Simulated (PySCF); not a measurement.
**Radial density of Hs(82+) (hassium, charge +82)**

UHF, [Ar] 3d8, high-spin 3F determinant. Calculation: PySCF 2.14, in an uncontracted even-tempered set (16 s from 31 bohr⁻², ratio 2.5; 13 p from 40 bohr⁻², ratio 2.5; 7 d from 40 bohr⁻², ratio 2.5; 4 f from 150 bohr⁻², ratio 2.7; 3 g from 230 bohr⁻², ratio 2.7); scalar relativity by spin-free X2C-1e.

```csv
r (bohr),4πr²ρ (e/bohr),4πr²(ρα − ρβ)
0.0153,141.2,0.1173
0.0257,200.2,1.0703
0.0432,185.8,6.2637
0.0727,145.2,17.7803
0.122,140.3,15.2566
0.206,16.41,1.7859
0.346,0.1039,0.0131
```

Densities and radii are taken from the X2C orbitals without a picture-change correction, which distorts them close to the nucleus.

Spin-orbit coupling is strong in this species (close to jj coupling), so the high-spin LS determinant is a model state, not a physical level.
